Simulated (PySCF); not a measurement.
Shieldings and the share of exact exchange

Molecule: `[AsH3+][AlH-]([CH3])[CH3]`, C₂H₁₀AlAs.

Mapped SMILES: `[CH3:1][AlH-:2]([CH3:3])[AsH3+:4]`. Hydrogens are named by the atom that carries them.

GIAO shieldings (ppm, equivalent atoms averaged) in PySCF 2.14 on the PBE0-D3(BJ)/def2-SVP geometry, basis pcSseg-1, gas phase, non-relativistic:

| functional | exact exchange (%) | σ(Al2) | σ(As4) |
| --- | --- | --- | --- |
| BLYP | 0 | 369.5 | 1706.4 |
| BP86 | 0 | 375.7 | 1741.2 |
| PBE | 0 | 375.7 | 1747.1 |
| B3LYP | 20 | 382.5 | 1745.7 |
| mPW1PW91 | 25 | 392.1 | 1779.6 |
| BHandHLYP | 50 | 401.3 | 1798.8 |
| HF | 100 | 435.0 | 1876.9 |

Question: Fit each shielding as a line in the percentage of exact exchange.

Answer: σ(Al2) = 373.3 + 0.61 x (rms 2.8 ppm); σ(As4) = 1730.5 + 1.45 x (rms 13.9 ppm). The functionals also differ in their semilocal parts, which the line can't hold; Hartree–Fock has no correlation at all.

Question: What does the line predict for PBE0 (25 %), and what does the run give?

Answer: σ(Al2): 388.6 predicted, 392.2 computed; σ(As4): 1766.8 predicted, 1791.5 computed ppm.

Time and hardware: 8 timed runs behind this (inputs of 14 atoms) needed 12 to 31 s of wall time each (median 19 s), on one thread of Arm Neoverse N1 or Arm Neoverse V2. Of these: BHandHLYP/pcSseg-1 NMR shielding, 12 s; PBE/pcSseg-1 NMR shielding, 31 s. The times give a sense of scale, and aren't a controlled comparison. The hosts were shared, so the times are rough.
